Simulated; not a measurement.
Cl9+, configuration [He] 2s2 2p4.

Calculated with a radial shooting solver on a logarithmic mesh with Libxc functionals: non-relativistic Kohn-Sham, PBE, spin-polarised, spherical densities, point nucleus; open shells are filled with parallel spins first.

Energy parts (hartree):
part                      energy
total                 -417.40619
kinetic                417.13852
electron-nucleus      -914.80300
Hartree                101.36493
exchange-correlation   -21.10665

Orbitals (lengths in bohr, moments of r in powers of bohr):
orbital,occ.,eigenvalue (hartree),<1/r>
1s up,1,-111.2520,16.56
1s down,1,-111.0674,16.58
2s up,1,-18.03087,3.501
2s down,1,-17.68227,3.468
2p up,3,-16.12391,3.431
2p down,1,-15.72175,3.403

The highest occupied level is 2p down at -427.81 eV. The electron density at the nucleus is 3238 e/bohr^3. For comparison, the ionisation energy in NIST's Atomic Spectra Database is 456.7 eV (semi-empirical). In exact Kohn-Sham theory the highest level is minus the ionisation energy, but local and semilocal functionals leave it too shallow, through self-interaction and a potential that decays too fast; potentials with the right tail come closer. The spin density at the nucleus is -0.685 e/bohr^3 (1s -3.468, 2s 2.783), a Fermi contact field of -35.9 T. The density falls to 0.001 e/bohr^3 at r = 1.29 bohr. Virial ratio -V/T = 2.00064. Spin moment in Bohr magnetons: 2. Summed over all electrons, <r^2> = 1.127 bohr^2, which gives a Langevin (diamagnetic) susceptibility term of -0.893 x 10^-6 cm^3/mol.

Run on one thread of a shared host, so times are rough (Arm Neoverse V2): 0.06 s of CPU time, 0.06 s wall, 13 iterations on 2476 mesh points.
